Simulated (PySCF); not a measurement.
BCl, singlet, geometry from GFN2-xTB; CCSD/def2-SVP (PySCF).

A correct input:

Here is a job for PySCF.
```python
from pyscf import gto, scf, cc

mol = gto.M(
    atom='''
B    -0.000000   -0.000000   -1.220027
Cl    0.000000    0.000000    0.358831
''',
    basis='def2-svp',
    charge=0,
    spin=0,
    verbose=4,
)

mf = scf.RHF(mol)
mf.kernel()

mycc = cc.CCSD(mf)
mycc.kernel()
print('E(CCSD) = %.10f' % mycc.e_tot)
mf.analyze()
```

It converges to -484.18349 Eh.

Edit:
```diff
 mf = scf.RHF(mol)
-mf.kernel()
+mf.kernel
+print('E =', mf.e_tot)
 print('E(CCSD) = %.10f' % mycc.e_tot)
-mf.analyze()
```

Question: What does the program do after this edit?

Answer: mf.kernel was named but not called. The script prints E = 0, as no SCF has run by then; the correlated step runs the SCF itself and ends at -484.18349 Eh, so the printed SCF energy alone is wrong.

Edit:
```diff
 mf = scf.RHF(mol)
-mf.kernel()
```

Question: What does the program do after this edit?

Answer: The SCF wasn't run ahead of the correlated step. The program accepts it and gives the same energy as the correct input, -484.18349 Eh, so here the slip does no harm.

Edit:
```diff
     basis='def2-svp',
-    charge=0,
+    charge=1,
     spin=0,
```

Question: What does the program do after this edit?

Answer: The charge was typed as 1. The program stops before any SCF cycle: `RuntimeError: Electron number 21 and spin 0 are not consistent`.

Edit:
```diff
     atom='''
-B    -0.000000   -0.000000   -1.220027
-Cl    0.000000    0.000000    0.358831
+B    -0.00000000   -0.00000000   -2.30551644
+Cl    0.00000000    0.00000000    0.67809307
 ''',
```

Question: What does the program do after this edit?

Answer: Coordinates in bohr were typed where the program reads ångström. The run ends without an error, but with the wrong result: -484.04849 Eh against -484.18349 Eh for the correct input (84.7 kcal/mol). Signs: nuclear repulsion 15.08 Eh in place of 28.49 Eh.
